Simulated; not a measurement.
Results of a calculation; reference values are marked as such.
Bk5+, configuration [Xe] 4f14 5d10 5f7 6s1 6p6 (not the ground configuration). Level of theory: non-relativistic Kohn-Sham, PBE, spin-polarised, spherical densities, point nucleus; open shells are filled with parallel spins first (spin-orbit coupling, left out, can overturn this in heavy ions); relativity is left out, which matters for an element this heavy (a radial shooting solver on a logarithmic mesh with Libxc functionals).

Radial electron density D(r) = 4 pi r^2 rho(r):

| r (bohr) | D(r) (e/bohr) | spin D(r) |
|---|---|---|
| 0.001069 | 7.697 | 0.00129 |
| 0.001244 | 10.08 | 0.00169 |
| 0.001437 | 12.95 | 0.00216 |
| 0.001659 | 16.55 | 0.00276 |
| 0.001916 | 21.00 | 0.00349 |
| 0.002231 | 26.78 | 0.00443 |
| 0.002576 | 33.40 | 0.00550 |
| 0.002976 | 41.25 | 0.00674 |
| 0.003464 | 50.87 | 0.00822 |
| 0.004 | 61.18 | 0.00975 |
| 0.00462 | 72.44 | 0.0113 |
| 0.005336 | 84.24 | 0.0128 |
| 0.006212 | 96.63 | 0.0141 |
| 0.007174 | 107.5 | 0.0148 |
| 0.008285 | 116.5 | 0.0147 |
| 0.009568 | 122.9 | 0.0137 |
| 0.01114 | 126.1 | 0.0114 |
| 0.01286 | 125.7 | 0.00817 |
| 0.01486 | 122.8 | 0.00444 |
| 0.01716 | 119.2 | 0.00115 |
| 0.01997 | 117.5 | -0.000342 |
| 0.02307 | 120.5 | 0.00164 |
| 0.02664 | 129.8 | 0.00780 |
| 0.03101 | 145.5 | 0.0182 |
| 0.03582 | 162.8 | 0.0288 |
| 0.04136 | 176.7 | 0.0357 |
| 0.04777 | 182.4 | 0.0358 |
| 0.05561 | 177.4 | 0.0316 |
| 0.06423 | 166.6 | 0.0388 |
| 0.07417 | 158.1 | 0.0852 |
| 0.08566 | 159.0 | 0.205 |
| 0.09973 | 169.7 | 0.441 |
| 0.1152 | 178.8 | 0.772 |
| 0.133 | 174.7 | 1.19 |
| 0.1548 | 153.5 | 1.67 |
| 0.1788 | 130.4 | 2.09 |
| 0.2065 | 120.9 | 2.34 |
| 0.2385 | 127.9 | 2.23 |
| 0.2777 | 136.1 | 1.58 |
| 0.3207 | 125.8 | 0.647 |
| 0.3703 | 96.68 | -0.00333 |
| 0.4277 | 65.38 | 0.305 |
| 0.4979 | 47.51 | 1.96 |
| 0.575 | 45.44 | 4.34 |
| 0.6641 | 46.34 | 6.61 |
| 0.7669 | 41.52 | 8.02 |
| 0.8928 | 31.05 | 8.33 |
| 1.031 | 21.53 | 7.67 |
| 1.191 | 15.33 | 6.35 |
| 1.386 | 11.49 | 4.55 |
| 1.601 | 8.550 | 2.81 |
| 1.849 | 5.588 | 1.42 |
| 2.135 | 3.007 | 0.552 |
| 2.486 | 1.221 | 0.142 |
| 2.871 | 0.4005 | 0.0225 |
| 3.316 | 0.09816 | -0.000142 |
| 3.829 | 0.01713 | -0.000993 |
| 4.458 | 0.001782 | -0.000208 |
| 5.148 | 0.0001330 | -0.0000228 |

D(r) has 5 maxima, at r = 0.0117, 0.0482, 0.120, 0.280, 0.643 bohr, and minima at 0.0198, 0.0791, 0.207, 0.548 bohr, inside which lie 1.91, 11.46, 31.11, 62.26 electrons.

The run behind this took 0.24 s (wall time) on one thread (processor not recorded).
